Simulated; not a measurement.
Reactions of C₅H₁₂O₂S, SMILES `CC(C)(C)S(C)(=O)=O`.

Calculated with an electronic-structure code (gas phase, PBE0-D4/def2-TZVP geometries, no zero-point term in ΔE). CCSD(T)/CBS is the MP2 limit (def2-TZVPP, def2-QZVPP) plus CCSD(T) − MP2 in def2-TZVPP, frozen cores. This one scheme is used for every species, atoms too. For atomizations the MP2-based limit and the directly extrapolated one differ by several kJ/mol either way, and by 10 to 25 for some Ge, Se and Sn compounds, so smaller differences from it don't rank the levels. DFT in def2-TZVPP. No spin–orbit coupling; open shells (•) take unrestricted orbitals. Spin–orbit coupling would lower the free atoms: a little for C, O, S. Bonds to Se, Ti are less sure, by a few kJ/mol each and by 10 to 20 or more in all where they break to atoms, as the def2 sets lack core-valence functions. Scalar relativity is left out up to krypton. Each species was taken in one conformer, which may not be the lowest.

```csv
reaction,CCSD(T)/CBS(def2) (eV)
`CC(C)(C)S(C)(=O)=O` → `CC(C)S(C)(=O)=O` + `[CH2]` (triplet),4.62
`CC(C)(C)S(C)(=O)=O` + H₂ → `CC(C)S(C)(=O)=O` + CH₄,?
`CC(C)(C)S(C)(=O)=O` → `C[C](C)C`• + `C[S](=O)=O`•,?
`CC(C)(C)S(C)(=O)=O` + `O=COCCO` → `COCCOC=O` + `CC(C)S(C)(=O)=O`,0.59
`CC(C)(C)S(C)(=O)=O` + `[OH][Ti]([F])([Cl])[SeH]` → `C[O][Ti]([F])([Cl])[SeH]` + `CC(C)S(C)(=O)=O`,0.44
`CC(C)(C)S(C)(=O)=O` + `FCN[SiH3]` → `CN([SiH3])CF` + `CC(C)S(C)(=O)=O`,0.41
`CC(C)(C)S(C)(=O)=O` + `N[Si](O)([SiH3])Cl` → `CO[Si](N)([SiH3])Cl` + `CC(C)S(C)(=O)=O`,0.62
`CC(C)(C)S(C)(=O)=O` → 5 C• + 12 H• + 2 O• + S•,80.63
```

Problem. Fill in the missing values. (Best estimate.)

Solution. Computed: `CC(C)(C)S(C)(=O)=O` + H₂ → `CC(C)S(C)(=O)=O` + CH₄: -0.59 eV; `CC(C)(C)S(C)(=O)=O` → `C[C](C)C`• + `C[S](=O)=O`•: +3.31 eV.

Largest T1 diagnostic: 0.023, for `[OH][Ti]([F])([Cl])[SeH]`.

Wall-clock times of runs on species here (2 to 20 atoms): PBE0-D4/def2-TZVPP single point (15 runs), 0.05 to 7.5 s each on 2 to 4 threads, plus one NVIDIA H100 GPU for 5 of the runs; PBE0-D4/def2-TZVP vibrational analysis (8 runs), 0.15 s to 3.1 min each on 2 to 4 threads. They ran on various AMD EPYC, Arm Neoverse and Intel Xeon processors (where recorded). Some hosts and some GPUs were shared, so the times are rough. The program was a development build.
